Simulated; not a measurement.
Candidate structures and what became of them. GeH(CH3). Multiplicity 1 throughout.

Calculation: PBE/def2-TZVP, restricted as run.

```csv
,start,first stationary point,final structure,point group,ΔE (kcal/mol)
A,bent 120,minimum,"same bonds, bent, 93°",Cs,0.0
B,bent 90,minimum,"same bonds, bent, 93°",Cs,0.0
C,bent 150,minimum,"same bonds, bent, 93°",Cs,0.0
D,linear,minimum,"same bonds, bent, 93°",Cs,0.0
```

ΔE is the electronic energy of the final structure above the lowest one found. Bonds are judged by distance (1.2 times the sum of covalent radii, 1.32 for bridging hydrogen, 1.5 where pieces are held stiffly; atoms across a flat four-ring of two O, N, S or halogen bridges, and doubly bridged s-block atoms, are not joined). An optimiser finds the nearest stationary point, so a lower structure may exist.
